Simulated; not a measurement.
Problem. Valence configurations of At IV. Method: Dirac Kohn-Sham, BLYP, spin-unpolarised, spherical densities, point nucleus; open shells are shared between the two j in proportion to 2j + 1; computed with a radial shooting solver on a logarithmic mesh with Libxc functionals. Order these by energy: [Xe] 4f13.5 5d9.5 6s2 6p3; [Hg] 6p2; [Xe] 4f13.5 5d10 6p4.5; [Xe] 4f13 5d10 6s2 6p3; [Xe] 4f14 5d9 6s2 6p3; [Xe] 4f14 5d10 6s1.5 6p2.5; [Xe] 4f14 5d10 6s1 6p3; [Xe] 4f13.5 5d10 6s2 6p2.5; [Xe] 4f12.5 5d10 6s2 6p3.5; [Xe] 4f13.5 5d10 6s1 6p3.5.

Solution. From the lowest, in eV above it: [Hg] 6p2 0.000; [Xe] 4f14 5d10 6s1.5 6p2.5 7.309; [Xe] 4f14 5d10 6s1 6p3 14.676; [Xe] 4f14 5d9 6s2 6p3 38.350; [Xe] 4f13.5 5d10 6s2 6p2.5 98.136; [Xe] 4f13.5 5d10 6s1 6p3.5 113.29; [Xe] 4f13.5 5d9.5 6s2 6p3 118.25; [Xe] 4f13.5 5d10 6p4.5 128.67; [Xe] 4f13 5d10 6s2 6p3 201.35; [Xe] 4f12.5 5d10 6s2 6p3.5 309.72. NIST lists [Hg] 6p2 as the ground configuration; this level of theory agrees among the configurations tried. The energies are those of spherical spin-averaged densities, not of single terms.

Cost: 10 timed runs behind this took 0.2 to 0.21 s of wall time each (median 0.21 s), on one thread (processor not recorded).
